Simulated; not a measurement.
Reactions of C₂H₈O₂Si (`CC(O)[SiH2]O`).

Computed with an electronic-structure code on PBE0-D4/def2-TZVP structures; ΔE is electronic, products minus reactants. CBS: MP2 limit from def2 TZ/QZ plus the TZ coupled-cluster correction, frozen cores. This one scheme is used for every species. DFT in def2-TZVPP. B3LYP here is the variant with VWN-RPA as its local correlation; programs differ in this. One conformer a species, not always the lowest.

```csv
reaction,PBE0-D4 (eV),HF/CBS(def2) (eV),B3LYP-D4 (eV),ωB97X-V (eV),CCSD(T)/CBS(def2) (eV)
`CC(O)[SiH2]O` + CH₄ → `C[SiH2]C(C)O` + H₂O,0.96,1.20,1.07,1.04,1.00
`CC(O)[SiH2]O` + H₂O → `O[SiH2]C(O)O` + CH₄,0.09,0.01,0.04,0.05,0.17
`CC(O)[SiH2]O` + H₂O → `CC(O)O` + silanol,0.20,-0.06,0.18,0.13,0.24
`CC(O)[SiH2]O` + `O[SiH](F)F` → `O[SiH2]O[SiH](F)F` + ethanol,-1.40,-1.84,-1.50,-1.46,-1.49
`CC(O)[SiH2]O` → `COC[SiH2]O`,0.52,0.44,0.48,0.50,0.55
`CC(O)[SiH2]O` → `C[Si](C)(O)O`,-2.73,-2.81,-2.74,-2.70,-2.80
`CC(O)[SiH2]O` + `C=N` → `C=NC(C)O` + silanol,0.07,-0.06,0.07,0.05,0.08
`CC(O)[SiH2]O` + `S[SiH](Cl)Cl` → `O[SiH2]S[SiH](Cl)Cl` + ethanol,-1.03,-0.99,-0.99,-0.96,-1.00
`CC(O)[SiH2]O` → `COC(O)[SiH3]`,2.02,2.03,2.01,2.00,2.14
`CC(O)[SiH2]O` → `OCCO[SiH3]`,0.66,0.41,0.61,0.60,0.67
```

Largest T1 diagnostic: 0.012, for `C=N`.

Wall-clock times of runs on species here: CCSD(T)/def2-TZVPP single point (18 runs), 0.3 s to 18 min each. They ran on 2 to 4 threads of various AMD EPYC, Arm Neoverse and Intel Xeon processors (where recorded), plus one NVIDIA H100 GPU for one of the runs. Some shared hosts and GPUs; development build.
